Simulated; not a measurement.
Results of the Gaussian-basis code of the program.

`CB/C=C/[SiH3]`. Total charge 0; spin multiplicity 1. The structure was optimised at the PBE0-D4/def2-TZVP level. It is one conformer, not always the lowest.

```xyz
14

C    -0.047    1.501   -1.905
B    -0.035   -0.044   -1.714
C     0.124   -0.755   -0.343
C    -0.044   -0.135    0.837
Si    0.033   -0.987    2.494
H     0.810    1.769   -2.539
H    -0.924    1.812   -2.484
H     0.010    2.103   -0.997
H    -0.155   -0.732   -2.693
H     0.321   -1.828   -0.321
H    -0.254    0.936    0.823
H     0.358   -2.423    2.294
H    -1.271   -0.865    3.200
H     1.072   -0.352    3.350
```

Q: What is the dipole moment at B3LYP/def2-TZVPP? (Estimate.)

A: The calculation gave: 0.55 D, with components (0.02, 0.52, 0.19) D in this frame, pointing from negative to positive charge.

Q: And with PBE, r2SCAN, ωB97M-V? (Estimate.)

A: The calculation gave: PBE 0.61 D, r2SCAN 0.60 D, ωB97M-V 0.57 D.

Q: Give the Mulliken charges with B3LYP, ωB97M-V, r2SCAN in def2-TZVPP. (An estimate is asked.)

A: The calculation gave: 
```csv
atom,B3LYP,ωB97M-V,r2SCAN
C1,-0.30,-0.34,-0.23
B2,0.04,-0.01,0.10
C3,-0.17,-0.16,-0.16
C4,-0.14,-0.20,-0.14
Si5,0.31,0.22,0.33
H6,0.09,0.11,0.07
H7,0.10,0.11,0.07
H8,0.08,0.09,0.05
H9,0.01,0.06,-0.02
H10,0.10,0.10,0.08
H11,0.09,0.10,0.07
H12,-0.07,-0.03,-0.07
H13,-0.07,-0.03,-0.07
H14,-0.07,-0.03,-0.07
```

B3LYP here is the variant with VWN-RPA as its local correlation; programs differ in this.

Wall times of runs on this molecule (14 atoms): PBE0-D4/def2-TZVPP single point, 6 s; wB97M-V/def2-TZVPP single point, 20 s; PBE0-D4/def2-TZVP relaxation, 59 s. They ran on 4 threads of Arm Neoverse V1. The hosts were shared, and the program was a development build.
